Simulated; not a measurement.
Trend from Rf+ to Hs+: ionisation energy by Delta-SCF between NIST ground configurations, and size. Method: scalar-relativistic Kohn-Sham, LDA (Slater exchange, Perdew-Wang correlation), spin-unpolarised, spherical densities, point nucleus; computed with a radial shooting solver on a logarithmic mesh with Libxc functionals.

species      configuration  IE (eV)  NIST (eV)       kind  -e(HOMO) (eV)  r at 0.001 e/bohr^3 (bohr)
Rf+      [Rn] 5f14 6d1 7s2   14.016      14.35     theory     9.662 (6d)                        4.54
Db+      [Rn] 5f14 6d2 7s2   17.343         14     theory    10.902 (6d)                        4.50
Sg+      [Rn] 5f14 6d3 7s2   18.310       17.1  semi-emp.    12.087 (6d)                        4.44
Bh+      [Rn] 5f14 6d4 7s2   19.231       17.5  semi-emp.    13.235 (6d)                        4.37
Hs+      [Rn] 5f14 6d5 7s2   20.119       18.2  semi-emp.    14.357 (6d)                        4.30

Reference values: NIST Atomic Spectra Database (exp. = measured, semi-emp. = semi-empirical, theory = theoretical value adopted there). Spin polarisation and multiplet splitting are left out, so open shells lie too high by an amount that depends on their filling. Spin-orbit splitting is averaged out at the scalar-relativistic level.

Beside tabulated values, note that spin-unpolarised runs miss the spin-polarisation part of the exchange energy of open shells, and scalar-relativistic runs lack spin-orbit coupling.

Run times: 10 timed runs behind this needed 0.19 to 0.2 s of wall time each (median 0.2 s), on one thread (processor not recorded).
